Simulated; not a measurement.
Consider the hydrogenolysis of a C–S bond: `[CH3][AlH][CH2]S` + H₂ → `[CH3][AlH][CH3]` + H₂S.

Isolated molecules relaxed with PBE0-D4/def2-TZVP; ΔE leaves out vibrations. CCSD(T)/CBS adds triple-zeta CCSD(T) − MP2 to the extrapolated MP2 energy (def2 sets, frozen cores). This one scheme is used for every species. Functionals use def2-TZVPP. B3LYP here is the variant with VWN-RPA as its local correlation; programs differ in this. HSE06 is defined as in plane-wave codes. One conformer a species, not always the lowest. Close contacts that the SMILES don't draw, and that count in the energies: S···Al 2.50 Å in `[CH3][AlH][CH2]S`.

| level | ΔE (kcal/mol) | difference from CCSD(T)/CBS |
| --- | --- | --- |
| LDA (SPW92) | -10.3 | 2.6 |
| PBE-D4 | -10.4 | 2.5 |
| revPBE-D4 | -9.2 | 3.7 |
| BLYP-D4 | -12.2 | 0.7 |
| PBE0-D4 | -12.0 | 0.9 |
| B3LYP-D4 | -13.6 | -0.7 |
| r2SCANh-D4 | -11.7 | 1.2 |
| r2SCAN0-D4 | -12.4 | 0.5 |
| BHLYP-D4 | -15.2 | -2.3 |
| CAM-B3LYP-D4 | -15.3 | -2.4 |
| ωB97X-V | -13.5 | -0.6 |
| ωB97M-V | -13.1 | -0.2 |
| B2PLYP | -14.8 | -1.9 |
| PBE | -12.1 | 0.8 |
| revPBE | -13.2 | -0.3 |
| BLYP | -15.8 | -2.9 |
| r2SCAN | -11.6 | 1.3 |
| PBE0 | -13.5 | -0.6 |
| B3LYP | -16.4 | -3.5 |
| r2SCANh | -12.1 | 0.8 |
| r2SCAN0 | -12.9 | 0.0 |
| HSE06 | -13.4 | -0.5 |
| BHLYP | -17.7 | -4.8 |
| CAM-B3LYP | -16.9 | -4.0 |
| LC-ωPBE | -14.9 | -2.0 |
| RPA@PBE/def2-TZVPP | -13.2 | -0.3 |
| HF/def2-SVP | -23.0 | -10.1 |
| MP2/def2-SVP | -14.8 | -1.9 |
| CCSD/def2-SVP | -17.2 | -4.3 |
| CCSD(T)/def2-SVP | -15.6 | -2.7 |
| HF/def2-TZVPP | -21.1 | -8.2 |
| MP2/def2-TZVPP | -11.9 | 1.0 |
| SCS-MP2/def2-TZVPP | -13.5 | -0.6 |
| CCSD/def2-TZVPP | -15.4 | -2.5 |
| CCSD(T)/def2-TZVPP | -13.5 | -0.6 |
| HF/def2-QZVPP | -21.3 | -8.4 |
| MP2/def2-QZVPP | -11.6 | 1.3 |
| SCS-MP2/def2-QZVPP | -13.3 | -0.4 |
| MP2/CBS(def2) | -11.3 | 1.6 |
| CCSD/CBS(def2) | -14.9 | -2.0 |
| CCSD(T)/CBS | -12.9 | 0 |

Largest T1 diagnostic among the species: 0.011.

From r2SCAN to r2SCAN0 (25 % exact exchange), in def2-TZVPP and without D4, ΔE moves by −1.3 kcal/mol. In def2-TZVPP, CCSD(T) changes the Hartree–Fock value by +7.6 kcal/mol (the triples alone add +1.9 kcal/mol) and MP2 changes it by +9.2 kcal/mol.

CCSD(T)/CBS has its own doubt, a few kJ/mol and more with outer-core shells, so smaller differences from it don't rank the levels.

Wall times of runs on species here (2 to 11 atoms): CCSD(T)/def2-SVP single point (4 runs), 0.1 to 4.4 s each; PBE0-D4/def2-TZVPP single point (4 runs), 0.05 to 5 s each; r2SCANh-D4/def2-TZVPP single point (4 runs), 0.2 to 9 s each; CCSD(T)/def2-QZVPP single point (2 runs), 0.15 to 8 s each; wB97M-V/def2-TZVPP single point (4 runs), 0.15 to 18 s each; PBE0-D4/def2-TZVP vibrational analysis (4 runs), 0.15 s to 3.6 min each. They ran on 2 threads of Arm Neoverse V1 (where recorded). Some hosts were shared, so the times are rough. The program was a development build.
